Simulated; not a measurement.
Molecule: C$_{2}$H$_{2}$Cl$_{2}$ (charge 0, singlet). 
Geometry from a B3LYP-D3(BJ)/def2-TZVP optimisation:
```
C
C 1 1.3247
H 1 1.0801 2 120.58
H 2 1.0801 1 120.58 3 0.00
Cl 2 1.7206 4 114.38 1 180.00
Cl 1 1.7206 3 114.38 2 180.00
```
Charge 0, spin multiplicity 1.

Total electronic energies in hartree. Valence correlation only, unless marked. No spin-orbit coupling. No relativistic terms. Basis-set limits of correlation are two-point, X^-3; Hartree-Fock from the larger set.

| level | program | energy (Eh) |
|---|---|---|
| RI-HF/cc-pV(T+d)Z | unnamed code | -995.93578 |
| BHLYP/def2-TZVPD | unnamed code | -997.79236 |
| LC-wPBE/def2-TZVPD | unnamed code | -997.53597 |
| wB97M-V/def2-TZVPD | unnamed code | [?] |
| B2GP-PLYP-D4/def2-TZVPD | unnamed code + dftd4 | -997.40629 |
| CCSD/cc-pwCVTZ | unnamed code | -996.68611 |
| CCSD/CBS(cc-pV(T+d)Z,cc-pV(Q+d)Z) | unnamed code | -996.7782 |
| CCSD(T)/STO-3G | unnamed code | -985.24579 |
| CCSD(T)/CBS(cc-pV(T+d)Z,cc-pV(Q+d)Z) | unnamed code | -996.8222 |

Problem. Complete the blanks.

Solution. 
- wB97M-V/def2-TZVPD, energy (Eh): -997.76703
